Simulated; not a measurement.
Results of a calculation; reference values are marked as such.
Successive ionisation energies (eV) of one element, from differences of total energies of ions in their ground configurations, starting at charge 66: 5131.4, 5221.8, 8377.8, 8553.9, 8730.6, 8907.5, 9084.5, 9331.1, 9515.3, 9700.0, 9885.0, 10069.9, 11097.7, 11260.2, 11418.6, 11646.1, 11811.6, 11972.8, 13395.6, 13585.7, 29007, 29447. Code: a radial shooting solver on a logarithmic mesh with Libxc functionals. Model: scalar-relativistic Kohn-Sham, r2SCAN, spin-polarised, spherical densities, finite nucleus; open shells are filled with parallel spins first (spin-orbit coupling, left out, can overturn this in heavy ions); meta-GGA in the generalised Kohn-Sham scheme; Fermi nuclear charge, rms radius 5.8153 fm. Which element is it?

Answer. Curium (Z = 96). The first species listed is Cm66+ in [Ar] 3d10 4s2, the last Cm87+ in [He] 2s2 2p5.

Cost: 23 timed runs behind this took 0.08 to 0.15 s of wall time each (median 0.12 s), on one thread (processor not recorded).
